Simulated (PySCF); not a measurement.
Mean harmonic wavenumber (cm⁻¹) of eight boron compounds: PBE-D3(BJ) beside B3LYP-D3(BJ), computed with PySCF for isolated molecules in the bases named; differences from unrounded values. The eight are the first of their class met in an unordered collection, after screening for sound electronic states; none was chosen by its value. Each level has its own optimised geometry.

```tsv
molecule	basis	B3LYP-D3(BJ)
C4H10BN, SMILES CC1CB(N)C1	def2-SVP	1464
C5H9B, SMILES C#CB(C)CC	def2-SVP	1396
C4H7BO, SMILES C#CCB(C)O	def2-SVP	1358
C4H6BF, SMILES C=C=CB(C)F	def2-SVP	1306
C₂H₆BFO₂, SMILES C[C@@H](F)B(O)O	def2-SVP	1352
C₄H₈BF, SMILES C(/B(C)C)=C/F	def2-SVP	1364
C₃H₆BFO, SMILES FCB1CCO1	def2-SVP	1356
C3H7BO2, SMILES O1C[C@@H](C)B1O	def2-SVP	1414
```

Problem. Estimate the PBE-D3(BJ) values and say how PBE-D3(BJ) differs from B3LYP-D3(BJ) over the set. (The exact figures need the calculation; the answer reports its results.)

Solution. 
```json
[
 {"molecule": "C4H10BN, SMILES CC1CB(N)C1", "PBE-D3(BJ)": "1427", "difference": "-36"},
 {"molecule": "C5H9B, SMILES C#CB(C)CC", "PBE-D3(BJ)": "1359", "difference": "-37"},
 {"molecule": "C4H7BO, SMILES C#CCB(C)O", "PBE-D3(BJ)": "1321", "difference": "-38"},
 {"molecule": "C4H6BF, SMILES C=C=CB(C)F", "PBE-D3(BJ)": "1272", "difference": "-35"},
 {"molecule": "C₂H₆BFO₂, SMILES C[C@@H](F)B(O)O", "PBE-D3(BJ)": "1315", "difference": "-36"},
 {"molecule": "C₄H₈BF, SMILES C(/B(C)C)=C/F", "PBE-D3(BJ)": "1328", "difference": "-36"},
 {"molecule": "C₃H₆BFO, SMILES FCB1CCO1", "PBE-D3(BJ)": "1318", "difference": "-38"},
 {"molecule": "C3H7BO2, SMILES O1C[C@@H](C)B1O", "PBE-D3(BJ)": "1377", "difference": "-37"}
]
```
PBE-D3(BJ) lies below B3LYP-D3(BJ) in 8 and above it in 0 of the eight; the mean signed difference is -37 and the largest -38 cm⁻¹.
